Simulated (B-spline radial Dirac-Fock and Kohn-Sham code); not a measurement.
# Electron-impact ionisation of No

System: atomic nobelium, [Rn] 5f14 7s2.

Level of theory: the relativistic binary-encounter-Bethe (RBEB) model with Dirac-Fock orbital kinetic energies; direct ionisation only; a radial B-spline solver. For shells bound by less than 100 eV the term U + B of the denominator is divided by n when n is 3 or more, and by 2 for n = 1, 2 in singly charged ions. Excitation-autoionisation and multiple ionisation are left out; it is a semi-empirical estimate, least reliable for totals near the maximum.

Orbital inputs (open shells are filled statistically over j, and the NIST value is set on the highest orbital of the configuration average):

| subshell | N | B (eV) | source of B | U (eV) |
| --- | --- | --- | --- | --- |
| 1s | 2 | 150388.9 | Dirac-Fock −ε | 245125.4 |
| 2s | 2 | 29465.2 | Dirac-Fock −ε | 63400.6 |
| 2p1/2 | 2 | 28500.3 | Dirac-Fock −ε | 63502.0 |
| 2p3/2 | 4 | 22008.2 | Dirac-Fock −ε | 34776.3 |
| 3s | 2 | 7766.3 | Dirac-Fock −ε | 20147.8 |
| 3p1/2 | 2 | 7322.7 | Dirac-Fock −ε | 19979.6 |
| 3p3/2 | 4 | 5773.9 | Dirac-Fock −ε | 12660.3 |
| 3d3/2 | 4 | 5092.2 | Dirac-Fock −ε | 12403.9 |
| 3d5/2 | 6 | 4801.3 | Dirac-Fock −ε | 11221.5 |
| 4s | 2 | 2139.4 | Dirac-Fock −ε | 7038.2 |
| 4p1/2 | 2 | 1931.2 | Dirac-Fock −ε | 6850.5 |
| 4p3/2 | 4 | 1502.4 | Dirac-Fock −ε | 4641.3 |
| 4d3/2 | 4 | 1176.5 | Dirac-Fock −ε | 4346.3 |
| 4d5/2 | 6 | 1100.9 | Dirac-Fock −ε | 3976.6 |
| 4f5/2 | 6 | 671.8 | Dirac-Fock −ε | 3571.9 |
| 4f7/2 | 8 | 650.7 | Dirac-Fock −ε | 3445.2 |
| 5s | 2 | 511.7 | Dirac-Fock −ε | 2284.7 |
| 5p1/2 | 2 | 422.9 | Dirac-Fock −ε | 2129.4 |
| 5p3/2 | 4 | 311.2 | Dirac-Fock −ε | 1458.5 |
| 5d3/2 | 4 | 179.9 | Dirac-Fock −ε | 1199.0 |
| 5d5/2 | 6 | 162.9 | Dirac-Fock −ε | 1087.1 |
| 5f5/2 | 6 | 15.43 | Dirac-Fock −ε | 607.1 |
| 5f7/2 | 8 | 12.77 | Dirac-Fock −ε | 564.9 |
| 6s | 2 | 76.07 | Dirac-Fock −ε | 528.6 |
| 6p1/2 | 2 | 47.01 | Dirac-Fock −ε | 430.0 |
| 6p3/2 | 4 | 28.56 | Dirac-Fock −ε | 242.7 |
| 7s | 2 | 6.63 | NIST ionisation energy | 37.34 |

Inner-shell cross sections in barn (the model is not trusted for the total of d- and f-block atoms):

| T (eV) | K | L1 | L2 | L3 | M4 | M5 |
| --- | --- | --- | --- | --- | --- | --- |
| 5000 | – | – | – | – | – | 82.1 |
| 10000 | – | – | – | – | 955 | 1760 |
| 15000 | – | – | – | – | 1370 | 2410 |
| 20000 | – | – | – | – | 1530 | 2640 |
| 30000 | – | 0.302 | 0.954 | 27.0 | 1590 | 2690 |
| 50000 | – | 11.8 | 13.3 | 70.5 | 1470 | 2450 |
| 100000 | – | 23.9 | 25.7 | 100 | 1180 | 1940 |
| 200000 | 0.240 | 29.1 | 30.7 | 105 | 926 | 1510 |
| 300000 | 0.775 | 30.5 | 32.1 | 105 | 826 | 1340 |
| 1e+06 | 2.64 | 36.3 | 37.9 | 114 | 737 | 1190 |

Values without a named source are computed, but for edge energies of neutral atoms, which are taken from tables.
